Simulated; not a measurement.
Reactions of `N[SiH](F)[SiH](N)Cl`.

Computed with an electronic-structure code on PBE0-D4/def2-TZVP structures; ΔE is electronic, products minus reactants. CBS: MP2 limit from def2 TZ/QZ plus the TZ coupled-cluster correction, frozen cores. This one scheme is used for every species, atoms too. No spin–orbit coupling; open shells (•) take unrestricted orbitals. Spin–orbit coupling would lower the free atoms: a little for Cl, F, Si. Bonds to Ge, Se, Ti are less sure, by a few kJ/mol each and by 10 to 20 or more in all where they break to atoms, as the def2 sets lack core-valence functions. Scalar relativity is left out up to krypton. One conformer a species, not always the lowest.

Order these by ΔE at CCSD(T)/CBS, lowest first. (An estimate is asked.)
A. `N[Si@H](Cl)[Si@@H](N)F` + CH₃OH → `CO[SiH](N)Cl` + `N[SiH2]F`
B. `N[Si@H](Cl)[Si@@H](N)F` → `N[SiH](N)Cl` + `F[SiH]`
C. `N[Si@H](Cl)[Si@@H](N)F` + `C[Se][Ti]([OH])([F])[Cl]` → `N[Si@@H](Cl)[Si@@H](N)Cl` + `C[Se][Ti]([OH])([F])[F]`
D. `N[Si@H](Cl)[Si@@H](N)F` + `[NH2][GeH2][O]BF` → `[NH2][GeH2][O][SiH](N)F` + `N[SiH](Cl)BF`
E. `N[Si@H](Cl)[Si@@H](N)F` + HCl → `N[SiH](Cl)Cl` + `N[SiH2]F`
F. `N[Si@H](Cl)[Si@@H](N)F` → Cl• + F• + 6 H• + 2 N• + 2 Si•
G. `N[Si@H](Cl)[Si@@H](N)F` + `BN=C` → `B[SiH](N)F` + `C=N[SiH](N)Cl`
H. `N[Si@H](Cl)[Si@@H](N)F` → `N[SiH2]F` + `N[Si]Cl`

A (-123.3 kJ/mol), E (-112.6 kJ/mol), C (+26.6 kJ/mol), D (+38.6 kJ/mol), G (+84.1 kJ/mol), H (+114.2 kJ/mol), B (+193.8 kJ/mol), F (+4213.8 kJ/mol).

Largest T1 diagnostic: 0.023, for `C[Se][Ti]([OH])([F])[Cl]`.

Wall-clock times of runs on species here (2 to 13 atoms): PBE0-D4/def2-TZVP relaxation (18 runs), 0.65 s to 1.9 min each on 2 to 4 threads, plus one NVIDIA H100 GPU for 5 of the runs; PBE0-D4/def2-TZVP vibrational analysis (13 runs), 1.5 s to 4.6 min each on 2 to 4 threads. They ran on various AMD EPYC, Arm Neoverse and Intel Xeon processors (where recorded). Some hosts and some GPUs were shared, and the program was a development build.
